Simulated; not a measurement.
The numbers below are computed, except where a source is named.
Be3+, 1 electrons, occupied as 1s0.75 2p0.25 (fractional occupations, a model configuration). Level of theory: scalar-relativistic Kohn-Sham, XLYP, spin-polarised, spherical densities, finite nucleus; open shells are filled with parallel spins first; Fermi nuclear charge, rms radius 2.519 fm (a radial shooting solver on a logarithmic mesh with Libxc functionals).

Normalised radial functions P(r) = r R(r), r in bohr:

| r | 1s up | 2p up |
|---|---|---|
| 0.02691 | 0.3941 | 0.0040 |
| 0.03235 | 0.4634 | 0.0057 |
| 0.0392 | 0.5460 | 0.0082 |
| 0.0475 | 0.6396 | 0.0118 |
| 0.05709 | 0.7394 | 0.0168 |
| 0.06917 | 0.8529 | 0.0240 |
| 0.08382 | 0.9737 | 0.0342 |
| 0.1007 | 1.0924 | 0.0477 |
| 0.1221 | 1.2136 | 0.0671 |
| 0.1467 | 1.3194 | 0.0923 |
| 0.1778 | 1.4088 | 0.1273 |
| 0.2154 | 1.4648 | 0.1733 |
| 0.259 | 1.4753 | 0.2295 |
| 0.3138 | 1.4311 | 0.3022 |
| 0.3802 | 1.3250 | 0.3893 |
| 0.457 | 1.1677 | 0.4842 |
| 0.5537 | 0.9582 | 0.5898 |
| 0.6709 | 0.7254 | 0.6924 |
| 0.8064 | 0.5074 | 0.7750 |
| 0.9771 | 0.3119 | 0.8282 |
| 1.184 | 0.1667 | 0.8310 |
| 1.423 | 0.0781 | 0.7761 |
| 1.724 | 0.0290 | 0.6599 |
| 2.089 | 0.0084 | 0.5018 |
| 2.511 | 0.0019 | 0.3408 |
| 3.043 | 0.0003 | 0.1942 |
| 3.687 | 0.0000 | 0.0901 |
| 4.432 | 0.0000 | 0.0344 |

1s up: eigenvalue -200.58 eV, 0 radial nodes, <r> = 0.372 bohr, 90 % of the charge inside 0.662 bohr. 2p up: eigenvalue -40.616 eV, 0 radial nodes, <r> = 1.37 bohr, 90 % of the charge inside 2.21 bohr.

The run behind this needed 0.11 s on one thread (processor not recorded).
